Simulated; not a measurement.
Fe, configuration [Ar] 3d6 4s2.

Calculated with a radial shooting solver on a logarithmic mesh with Libxc functionals: scalar-relativistic Kohn-Sham, PBEsol, spin-polarised, spherical densities, point nucleus; open shells are filled with parallel spins first.

Energy parts (hartree):
part                       energy
total                 -1271.39828
kinetic                1286.46724
electron-nucleus      -3041.76378
Hartree                 538.39586
exchange-correlation    -54.49759

Orbitals (lengths in bohr, moments of r in powers of bohr):
1s up: occ. 1; eigenvalue (hartree) -256.9175; <r^2> 0.004602; <1/r> 25.96
1s down: occ. 1; eigenvalue (hartree) -256.9174; <r^2> 0.004602; <1/r> 25.96
2s up: occ. 1; eigenvalue (hartree) -30.10156; <r^2> 0.08441; <1/r> 5.550
2s down: occ. 1; eigenvalue (hartree) -30.03100; <r^2> 0.08414; <1/r> 5.559
2p up: occ. 3; eigenvalue (hartree) -25.65243; <r^2> 0.06839; <1/r> 5.447
2p down: occ. 3; eigenvalue (hartree) -25.59880; <r^2> 0.06811; <1/r> 5.455
3s up: occ. 1; eigenvalue (hartree) -3.50207; <r^2> 0.7589; <1/r> 1.749
3s down: occ. 1; eigenvalue (hartree) -3.34642; <r^2> 0.7644; <1/r> 1.741
3p up: occ. 3; eigenvalue (hartree) -2.25770; <r^2> 0.8664; <1/r> 1.608
3p down: occ. 3; eigenvalue (hartree) -2.10499; <r^2> 0.8786; <1/r> 1.598
3d up: occ. 5; eigenvalue (hartree) -0.32773; <r^2> 1.652; <1/r> 1.224
3d down: occ. 1; eigenvalue (hartree) -0.19230; <r^2> 2.086; <1/r> 1.163
4s up: occ. 1; eigenvalue (hartree) -0.20781; <r^2> 9.805; <1/r> 0.4500
4s down: occ. 1; eigenvalue (hartree) -0.17881; <r^2> 11.20; <1/r> 0.4176
4p up: occ. 0; eigenvalue (hartree) -0.05250; <r^2> 21.78; <1/r> 0.3082
4p down: occ. 0; eigenvalue (hartree) -0.04339; <r^2> 26.22; <1/r> 0.2791

The highest occupied level is 4s down at -4.866 eV. For comparison, the ionisation energy in NIST's Atomic Spectra Database is 7.902 eV (measured). In exact Kohn-Sham theory the highest level is minus the ionisation energy, but local and semilocal functionals leave it too shallow, through self-interaction and a potential that decays too fast; potentials with the right tail come closer. Spin moment in Bohr magnetons: 4. Summed over all electrons, <r^2> = 38.70 bohr^2, which gives a Langevin (diamagnetic) susceptibility term of -30.7 x 10^-6 cm^3/mol. The density falls to 0.001 e/bohr^3 at r = 4.46 bohr.

Run time: the calculation behind this took 0.19 s of wall time on one thread of Arm Neoverse V2. The host was shared with other jobs.
